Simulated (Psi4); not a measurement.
C2H5S (SMILES [CH2]CS), doublet, at a GFN2-xTB geometry. Base run: HF/6-31G* run with Psi4 1.11.

Input for Psi4:
```
memory 2 GB

molecule {
0 2
C    -1.54534940    0.51607160    0.35450687
C    -0.55393707   -0.47980894    0.59314102
S     1.00192786   -0.07791007   -0.49768781
H    -1.53715990    1.43734674    0.90785855
H    -2.16681881    0.46430765   -0.51953658
H    -0.80548590   -1.47118096    0.22673465
H    -0.15648128   -0.51017902    1.60324690
H     1.23081891    1.10869065    0.05881412
}

set {
  basis 6-31g*
  reference uhf
  stability_analysis check
  scf_type pk
}

energy('scf')
print_variables()
```

The bond that is stretched is that between atoms 5 and 1. A test that says stable can miss a lower solution.

Each row names what was changed in the base input (with any setting that the change needs).

```tsv
change	ΔE vs base (mEh)	<S^2>
base	0.000	0.780
stability_analysis = follow; reference = uhf	0.000	0.780
bond × 1.25	32.404	0.791
stability_analysis = follow; reference = uhf; bond × 1.25	32.404	0.791
bond × 1.5	84.320	0.942
stability_analysis = follow; reference = uhf; bond × 1.5	84.320	0.942
bond × 1.8	154.4	0.806
stability_analysis = follow; reference = uhf; bond × 1.8	146.6	1.270
bond × 2.2	222.3	0.782
stability_analysis = follow; reference = uhf; bond × 2.2	135.4	1.678
bond × 3.0	304.7	0.781
stability_analysis = follow; reference = uhf; bond × 3.0	162.1	1.570
```

Psi4 reported an instability in these rows: bond × 1.8; stability_analysis = follow; reference = uhf; bond × 1.8; bond × 2.2; stability_analysis = follow; reference = uhf; bond × 2.2; bond × 3.0; stability_analysis = follow; reference = uhf; bond × 3.0 (restricted rows aren't judged here).

On stretching, the SCF can end on different states; <S^2> shows the spin contamination of each.
